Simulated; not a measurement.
The astatine ion At66+, 19 electrons, occupied as [Ar] 3d1. Calculated with a radial shooting solver on a logarithmic mesh with Libxc functionals: scalar-relativistic Kohn-Sham, PBE, spin-polarised, spherical densities, finite nucleus; open shells are filled with parallel spins first (spin-orbit coupling, left out, can overturn this in heavy ions); Fermi nuclear charge, rms radius 5.5391 fm.

Radial electron density D(r) = 4 pi r^2 rho(r):

```
   r/bohr * D(r) (the largest magnitude, 151, reaches the edge; | marks zero)
 0.001395 |       *
  0.00156 |         *
 0.001731 |          *
 0.001936 |            *
 0.002148 |              *
 0.002403 |                *
 0.002666 |                  *
 0.002958 |                    *
 0.003309 |                       *
 0.003672 |                         *
 0.004107 |                            *
 0.004557 |                              *
 0.005097 |                                 *
 0.005656 |                                    *
 0.006275 |                                      *
 0.007019 |                                        *
 0.007788 |                                         *
 0.008711 |                                          *
 0.009666 |                                           *
  0.01081 |                                          *
    0.012 |                                          *
  0.01331 |                                         *
  0.01489 |                                       *
  0.01652 |                                      *
  0.01848 |                                     *
   0.0205 |                                     *
  0.02293 |                                      *
  0.02545 |                                        *
  0.02824 |                                           *
  0.03158 |                                              *
  0.03505 |                                                  *
   0.0392 |                                                     *
  0.04349 |                                                      *
  0.04865 |                                                     *
  0.05398 |                                                  *
   0.0599 |                                             *
    0.067 |                                      *
  0.07434 |                               *
  0.08315 |                          *
  0.09226 |                       *
   0.1032 |                       *
   0.1145 |                        *
   0.1271 |                          *
   0.1421 |                          *
   0.1577 |                         *
   0.1764 |                     *
   0.1957 |               *
   0.2189 |          *
   0.2429 |     *
   0.2695 |  *
   0.3015 |*
   0.3345 *
   0.3741 *
   0.4151 *
   0.4643 *
   0.5152 *
```

D(r) has 3 maxima, at r = 0.00998, 0.0442, 0.139 bohr, and minima at 0.0199, 0.0992 bohr, inside which lie 1.89, 10.58 electrons.

Cost: the run behind this took 0.13 s of wall time on one thread (processor not recorded).
